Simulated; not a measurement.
Reactions of FH6NOSiSn (`[NH2][SnH]([F])[O][SiH3]`).

Isolated molecules relaxed with PBE0-D4/def2-TZVP; ΔE leaves out vibrations. CBS: MP2 limit from def2 TZ/QZ plus the TZ coupled-cluster correction, frozen cores. This one scheme is used for every species. Functionals use def2-TZVPP. Elements past krypton have def2 core potentials. For As, Se, Sn outer-core shells are correlated without core-valence functions, which leaves a few kJ/mol of doubt a bond. Scalar relativity is left out up to krypton. Each species was taken in one conformer, which may not be the lowest.

```csv
reaction,CCSD/CBS(def2) (kcal/mol),MP2/CBS(def2) (kcal/mol),r2SCAN-D4 (kcal/mol),CCSD(T)/CBS(def2) (kcal/mol)
`[NH2][SnH]([F])[O][SiH3]` + `OC(F)[SiH3]` → `FC([SiH3])O[SiH3]` + `[NH2][SnH]([OH])[F]`,5.3,5.0,4.5,5.1
`[NH2][SnH]([F])[O][SiH3]` + `NC([SiH3])S` → `NC([SiH3])S[SiH3]` + `[NH2][SnH]([OH])[F]`,11.8,10.0,8.1,10.7
`[NH2][SnH]([F])[O][SiH3]` + `CC[AsH][SiH3]` → `[SiH3]C[AsH][SiH3]` + `C[O][SnH]([NH2])[F]`,39.4,40.1,37.1,38.7
`[NH2][SnH]([F])[O][SiH3]` + CH₃OH → `C[O][SnH]([NH2])[F]` + `O[SiH3]`,5.8,5.2,4.6,5.4
`[NH2][SnH]([F])[O][SiH3]` + `BN(C)C=C` → `BN([SiH3])C=C` + `C[O][SnH]([NH2])[F]`,27.1,27.6,26.2,26.7
`[NH2][SnH]([F])[O][SiH3]` + `C[O][AlH][CH2]F` → `C[O][SnH]([NH2])[F]` + `F[CH2][AlH][O][SiH3]`,-0.7,-0.8,-1.1,-0.8
`[NH2][SnH]([F])[O][SiH3]` + `C=C([SiH3])[SiH3]` → `[SiH3]C=C([SiH3])[SiH3]` + `[NH2][SnH]([OH])[F]`,28.7,27.9,26.4,27.6
`[NH2][SnH]([F])[O][SiH3]` + `CS[SiH3]` → `[NH2][SnH2][F]` + `CS[SiH2]O[SiH3]`,-16.9,-16.7,-17.8,-16.5
`[NH2][SnH]([F])[O][SiH3]` + `CC1CB1F` → `FB1CC1[SiH3]` + `C[O][SnH]([NH2])[F]`,36.1,36.5,33.6,35.3
`[NH2][SnH]([F])[O][SiH3]` + `N[SiH2][SeH]` → `[SiH3]N[SiH2][SeH]` + `[NH2][SnH]([OH])[F]`,12.0,11.4,11.4,11.6
```

Largest T1 diagnostic: 0.014, for `C[O][SnH]([NH2])[F]`.

Wall times of runs on species here (6 to 15 atoms): PBE0-D4/def2-TZVPP single point (24 runs), 1 to 6 s each on 2 to 4 threads, plus one NVIDIA H100 GPU for 3 of the runs; PBE0-D4/def2-TZVP vibrational analysis (10 runs), 22 s to 3.4 min each on 2 to 4 threads, plus one NVIDIA H100 GPU for one of the runs. They ran on various AMD EPYC, Arm Neoverse and Intel Xeon processors (where recorded). Some hosts and some GPUs were shared, so the times are rough. The program was a development build.
